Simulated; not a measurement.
Conformer energy: PBE against PBE0 for 12 period-3 main-group species (kcal/mol; each level at its own relaxed geometries; where no basis is named, def2-TZVP; DFT functionals carry a dispersion term only where D3 is named).

```csv
species,quantity,PBE
"C2H7ClSi (SMILES CC[SiH2]Cl), singlet","CC[SiH2]Cl (Cs) above CC[SiH2]Cl (C1) [another conformation, C–C–Si–Cl torsions 180° against 61°]",0.1
"F2H6Si3 (SMILES F[SiH2][Si@@H](F)[SiH3]), singlet","F[SiH2][Si@@H](F)[SiH3] (C1) above F[SiH2][Si@@H](F)[SiH3] (C1) [another conformation, F–Si–Si–Si torsions 170° against 47°]",0.2
"tetrasilane (SMILES [SiH3][SiH2][SiH2][SiH3]), singlet","[SiH3][SiH2][SiH2][SiH3] (C2) above [SiH3][SiH2][SiH2][SiH3] (C2h) [another conformation, Si–Si–Si–Si torsions 61° against 180°]",0.2
"FH5O2Si2 (SMILES O[SiH2][Si@H](O)F), singlet",O[SiH2][Si@@H](O)F (C1) above O[SiH2][Si@H](O)F (C1) [sorted bond angles differing by up to 8°; O–Si–Si–O torsions 60° against 19°],1.7
"ClH5OSi2 (SMILES O[Si@@H]([SiH3])Cl), singlet","O[Si@@H]([SiH3])Cl (C1) above O[Si@@H]([SiH3])Cl (C1) [another conformation, H–O–Si–Si torsions 57° against 180°]",-0.1
"CH6F2Si2 (SMILES FC[Si@H](F)[SiH3]), singlet","FC[Si@H](F)[SiH3] (C1) above FC[Si@H](F)[SiH3] (C1) [another conformation, F–C–Si–F torsions 176° against 76°]",0.5
"SiO(OH)2, singlet",O=[Si](O)O (Cs) above O=[Si](O)O (C2v) [another conformation or arrangement],1.4
"SiCl(OH)3, singlet","O[Si](O)(O)Cl (C1) above O[Si](O)(O)Cl (C3) [another conformation, Cl–Si–O–H torsions 42/80/162° against 54/55°]",0.5
"H6O3Si2 (SMILES O[Si](O)(O)[SiH3]), singlet","O[Si](O)(O)[SiH3] (Cs) above O[Si](O)(O)[SiH3] (C1) [another conformation, H–O–Si–Si torsions 60/180° against 56/96/165°]",0.9
"F3H5Si3 (SMILES F[SiH](F)[Si@H](F)[SiH3]), singlet","F[SiH](F)[Si@H](F)[SiH3] (C1) above F[SiH](F)[Si@H](F)[SiH3] (C1) [another conformation, F–Si–Si–Si torsions 52/169° against 52/64°]",0.2
"SiF(OH)3, singlet","O[Si](O)(O)F (C3) above O[Si](O)(O)F (C1) [another conformation, F–Si–O–H torsions 59° against 47/85/165°]",0.1
"H6S2Si2 (SMILES [SiH3]S[SiH2]S), singlet","[SiH3]S[SiH2]S (C1) above [SiH3]S[SiH2]S (C1) [another conformation, S–Si–S–Si torsions 91° against 52°]",0.8
```

Predict the sign and size of the difference between PBE and PBE0 for these rows.

Over these rows PBE lies above PBE0 in 2 and below it in 3. Mean signed difference -0.01 kcal/mol (median 0.00), mean absolute 0.08 kcal/mol. Range: -0.2 (ClH5OSi2 (SMILES O[Si@@H]([SiH3])Cl), singlet) to +0.3 (FH5O2Si2 (SMILES O[SiH2][Si@H](O)F), singlet); nearest: C2H7ClSi (SMILES CC[SiH2]Cl), singlet; F2H6Si3 (SMILES F[SiH2][Si@@H](F)[SiH3]), singlet; tetrasilane (SMILES [SiH3][SiH2][SiH2][SiH3]), singlet; SiO(OH)2, singlet; SiCl(OH)3, singlet; F3H5Si3 (SMILES F[SiH](F)[Si@H](F)[SiH3]), singlet; SiF(OH)3, singlet.

| species | quantity | PBE | PBE0 | PBE − PBE0 |
|---|---|---|---|---|
| C2H7ClSi (SMILES CC[SiH2]Cl), singlet | CC[SiH2]Cl (Cs) above CC[SiH2]Cl (C1) [another conformation, C–C–Si–Cl torsions 180° against 61°] | 0.1 | 0.1 | 0.0 |
| F2H6Si3 (SMILES F[SiH2][Si@@H](F)[SiH3]), singlet | F[SiH2][Si@@H](F)[SiH3] (C1) above F[SiH2][Si@@H](F)[SiH3] (C1) [another conformation, F–Si–Si–Si torsions 170° against 47°] | 0.2 | 0.2 | 0.0 |
| tetrasilane (SMILES [SiH3][SiH2][SiH2][SiH3]), singlet | [SiH3][SiH2][SiH2][SiH3] (C2) above [SiH3][SiH2][SiH2][SiH3] (C2h) [another conformation, Si–Si–Si–Si torsions 61° against 180°] | 0.2 | 0.2 | 0.0 |
| FH5O2Si2 (SMILES O[SiH2][Si@H](O)F), singlet | O[SiH2][Si@@H](O)F (C1) above O[SiH2][Si@H](O)F (C1) [sorted bond angles differing by up to 8°; O–Si–Si–O torsions 60° against 19°] | 1.7 | 1.5 | +0.3 |
| ClH5OSi2 (SMILES O[Si@@H]([SiH3])Cl), singlet | O[Si@@H]([SiH3])Cl (C1) above O[Si@@H]([SiH3])Cl (C1) [another conformation, H–O–Si–Si torsions 57° against 180°] | -0.1 | 0.1 | -0.2 |
| CH6F2Si2 (SMILES FC[Si@H](F)[SiH3]), singlet | FC[Si@H](F)[SiH3] (C1) above FC[Si@H](F)[SiH3] (C1) [another conformation, F–C–Si–F torsions 176° against 76°] | 0.5 | 0.5 | +0.1 |
| SiO(OH)2, singlet | O=[Si](O)O (Cs) above O=[Si](O)O (C2v) [another conformation or arrangement] | 1.4 | 1.4 | 0.0 |
| SiCl(OH)3, singlet | O[Si](O)(O)Cl (C1) above O[Si](O)(O)Cl (C3) [another conformation, Cl–Si–O–H torsions 42/80/162° against 54/55°] | 0.5 | 0.4 | 0.0 |
| H6O3Si2 (SMILES O[Si](O)(O)[SiH3]), singlet | O[Si](O)(O)[SiH3] (Cs) above O[Si](O)(O)[SiH3] (C1) [another conformation, H–O–Si–Si torsions 60/180° against 56/96/165°] | 0.9 | 1.0 | -0.2 |
| F3H5Si3 (SMILES F[SiH](F)[Si@H](F)[SiH3]), singlet | F[SiH](F)[Si@H](F)[SiH3] (C1) above F[SiH](F)[Si@H](F)[SiH3] (C1) [another conformation, F–Si–Si–Si torsions 52/169° against 52/64°] | 0.2 | 0.3 | 0.0 |
| SiF(OH)3, singlet | O[Si](O)(O)F (C3) above O[Si](O)(O)F (C1) [another conformation, F–Si–O–H torsions 59° against 47/85/165°] | 0.1 | 0.1 | 0.0 |
| H6S2Si2 (SMILES [SiH3]S[SiH2]S), singlet | [SiH3]S[SiH2]S (C1) above [SiH3]S[SiH2]S (C1) [another conformation, S–Si–S–Si torsions 91° against 52°] | 0.8 | 0.9 | -0.1 |

Energies are electronic, between relaxed structures, without zero-point terms. PBE0 is itself an approximate functional, so these are differences between two approximations. How the rows were picked: each rests on the lowest structure that PBE0 found for a species, and only if it has the bonds drawn (isomer and cluster sets apart). 30 such values of this class stand on points that pass the checks (modes over 15 cm⁻¹, clear bonding, no singlet with degenerate open orbitals and, where defined, T1 under 0.022 for singlets or 0.03 for open shells and <S²> within 0.1 of the pure value); species with a large T1 in CCSD(T) are not taken. For 27 of them PBE reaches like points (same bonds, angles within 12°, torsions within 30°, angle sums at three-coordinate atoms within 8°) that pass too; the other 3 are left out, so the spread may be understated. These 12, one a species, are a random draw from those not tabulated elsewhere. Differences are taken before rounding.
